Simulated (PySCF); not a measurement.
The numbers are results of M06-2X/def2-TZVP // PBE0-D3(BJ)/def2-SVP run with PySCF 2.14.0, not measurements. Isolated molecules, 0 K electronic values unless said otherwise. One relaxed conformer stands for a flexible species; it need not be the lowest. Delta-SCF ions had no search for a lower state. Excitations are Tamm–Dancoff values on a coarser integration grid. The basis has no diffuse functions, so Rydberg states are missing or too high.

Reference species: [Ga(CH3)3(NH3)] (neutral, multiplicity 1).

```json
{
  "HOMO–LUMO gap": "8.41 eV",
  "vertical ionisation energy (Delta-SCF)": "8.87 eV",
  "T1 excitation (TDA)": "6.03 eV"
}
```

Changed species: [Ga(CH3)3(H2S)] (adduct with H2S; the reference has adduct with NH3).

Give the shifts of the HOMO–LUMO gap, vertical ionisation energy (Delta-SCF) and T1 excitation (TDA).

the HOMO–LUMO gap rises by 0.42 eV, to 8.83 eV; the vertical ionisation energy (Delta-SCF) rises by 0.30 eV, to 9.17 eV; the T1 excitation (TDA) decreases by 0.23 eV, to 5.80 eV.
